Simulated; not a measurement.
Isolated molecules relaxed with PBE0-D4/def2-TZVP; ΔE leaves out vibrations. CBS: MP2 limit from def2 TZ/QZ plus the TZ coupled-cluster correction, frozen cores. Functionals use def2-TZVPP. Each species was taken in one conformer, which may not be the lowest.

`CC([SiH3])BF` → `BC(C)(F)[SiH3]`  (isomerisation)

`CC([SiH3])BF`:

Z-matrix (Å, degrees):
```
C
C 1 1.533
H 1 1.093 2 111.3
H 1 1.093 2 111.0 3 119.4
H 1 1.093 2 112.1 3 -120.3
Si 2 1.895 1 109.3 3 173.6
B 2 1.545 1 114.9 3 -66.0
H 2 1.098 1 111.7 3 59.6
H 6 1.487 2 108.4 1 -55.9
H 6 1.486 2 111.3 1 -176.4
H 6 1.488 2 110.2 1 62.6
F 7 1.329 2 120.2 1 154.9
H 7 1.202 2 123.3 1 -27.4
```

`BC(C)(F)[SiH3]`:

```xyz
13

B     0.120    0.150    1.560
C     0.612   -0.005    0.140
C     0.718    1.131   -0.853
F     1.692   -0.870   -0.045
Si   -1.006   -1.059   -0.318
H    -0.781    0.918    1.749
H     0.507   -0.568    2.430
H     1.646    1.677   -0.671
H     0.736    0.774   -1.886
H    -0.116    1.823   -0.733
H    -2.045   -0.149   -0.854
H    -0.527   -2.003   -1.355
H    -1.556   -1.819    0.835
```

CCSD(T)/CBS gives +2.58 eV.

Question: Another level gave +2.36 eV. Which?
A. B2PLYP/def2-TZVPP
B. RPA@PBE/def2-TZVPP
C. r2SCAN-D4/def2-TZVPP
D. revPBE-D4/def2-TZVPP

Answer: D. revPBE-D4 2.36, B2PLYP 2.58, RPA@PBE/def2-TZVPP 2.52, r2SCAN-D4 2.47 eV.

Largest T1 diagnostic among the species: 0.013.

At CCSD(T), def2-SVP lies +0.11 eV from the extrapolated value and def2-TZVPP +0.02 eV. From BLYP to BHLYP (50 % exact exchange), in def2-TZVPP and without D4, ΔE moves by +0.18 eV. In def2-TZVPP, CCSD(T) changes the Hartree–Fock value by −0.14 eV (the triples alone add −0.03 eV) and MP2 changes it by −0.04 eV.

CCSD(T)/CBS has its own doubt, a few kJ/mol and more with outer-core shells, so smaller differences from it don't rank the levels.

Wall times of runs on species here (13 atoms): revPBE-D4/def2-TZVPP single point (2 runs), 0.9 to 2.2 s each; PBE-D4/def2-TZVPP single point (2 runs), 1.1 to 2.4 s each; r2SCAN-D4/def2-TZVPP single point (2 runs), 1.8 to 3.4 s each; CCSD(T)/def2-SVP single point (2 runs), 2.2 to 3.8 s each; CCSD(T)/def2-TZVPP single point (2 runs), 59 to 86 s each; PBE0-D4/def2-TZVP vibrational analysis (2 runs), 74 s to 2.5 min each. They ran on 4 threads of AMD EPYC 9R45 or Intel Xeon 6975P-C. The hosts were shared with other jobs. The program was a development build.
